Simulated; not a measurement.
Results of a calculation; reference values are marked as such.
All-electron atom: the krypton ion Kr+ in [Ar] 3d10 4s2 4p5. Code: a radial shooting solver on a logarithmic mesh with Libxc functionals. Model: Dirac Kohn-Sham, PBE, spin-unpolarised, spherical densities, point nucleus; open shells are shared between the two j in proportion to 2j + 1.

Normalised radial functions P(r) = r R(r) (large component), r in bohr:

```
   r/bohr * 3p3/2 (the largest magnitude, 1.45, reaches the edge; | marks zero)
 0.001597                             *
  0.00208                             *
 0.002708                             *
 0.003555                             *
 0.004629                             *
 0.006027                             *
 0.007848                             |*
   0.0103                             |*
  0.01341                             |*
  0.01747                             | *
  0.02293                             |  *
  0.02985                             |    *
  0.03887                             |      *
  0.05102                             |         *
  0.06644                             |            *
  0.08651                             |              *
   0.1126                             |             *
   0.1479                             |         *
   0.1925                             | *
   0.2507                   *         |
   0.3291        *                    |
   0.4285  *                          |
   0.5579   *                         |
   0.7323           *                 |
   0.9536                   *         |
    1.242                         *   |
    1.617                            *|
    2.122                             *
    2.763                             *
    3.598                             *
    4.723                             *
     6.15                             *
```

3p3/2: eigenvalue -204.46 eV, 1 radial node at r = 0.202 bohr, <r> = 0.544 bohr, 90 % of the charge inside 0.829 bohr.

Cost: the run behind this took 0.09 s of wall time on one thread (processor not recorded).
